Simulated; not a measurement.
Born–Oppenheimer molecular dynamics of BrCl2FH3HfN (9 atoms, charge 0, multiplicity 1). It starts at the highest image of a converged band. Of that band: The profile has 2 maxima (images 1, 4) with wells between them (image 2): this band takes more than one step, which may be the mechanism or a detour left from its start path. A vibrational analysis at the climbing image gives one clearly imaginary mode, 465i cm⁻¹: a first-order saddle point.

The calculation used RKS B3LYP-D4/def2-SVP.

| Item | Value |
| --- | --- |
| ensemble | NVE (velocity Verlet) |
| time step | 0.5 fs |
| steps asked | 200 |
| starting velocities drawn for | 100 K |
| seed | 5402 |

First frame:

```xyz
9
Properties=species:S:1:pos:R:3
Hf 0.110 -0.273 -0.207
F -0.648 -0.389 1.746
Cl 2.001 0.132 -1.565
N -0.684 1.562 -0.356
H -1.465 1.905 0.203
H -0.417 2.268 -1.041
Cl -1.255 -1.812 -1.356
Br 1.824 -1.605 1.688
H 0.374 -1.021 2.127
```

Q: How far do the bonds stretch over the last three quarters of this one trajectory? (Pairs bonded in most of those frames.)

A: 
| bond | mean (Å) | spread (Å) | shortest | longest |
| --- | --- | --- | --- | --- |
| Hf1–F2 | 1.966 | 0.041 | 1.93 | 2.07 |
| Hf1–Cl3 | 2.415 | 0.030 | 2.36 | 2.45 |
| Hf1–N4 | 2.004 | 0.010 | 1.99 | 2.02 |
| Hf1–Cl7 | 2.372 | 0.011 | 2.35 | 2.38 |
| Hf1–Br8 | 2.945 | 0.068 | 2.87 | 3.09 |
| N4–H5 | 1.020 | 0.011 | 1.00 | 1.04 |
| N4–H6 | 1.019 | 0.015 | 1.00 | 1.04 |
| Br8–H9 | 1.451 | 0.038 | 1.39 | 1.53 |

Pairs bonded in part of these frames only: Hf1–H9 7 %.

Mean temperature of the second half: 205 K. The conserved energy stayed within 0.064 meV per atom of its start (net change -0.00033 meV per atom), so the integration is sound. The kinetic energy rose, since the run started high on the potential surface and went downhill. A run of 0.1 ps of so small a system gives no equilibrium averages. The orbitals stay closed-shell, which can raise the energy where a bond breaks towards radicals; this wasn't checked here.

Time of the run: 15 min on 4 threads of Arm Neoverse V1 (shared host), peak memory 0.5 GiB.
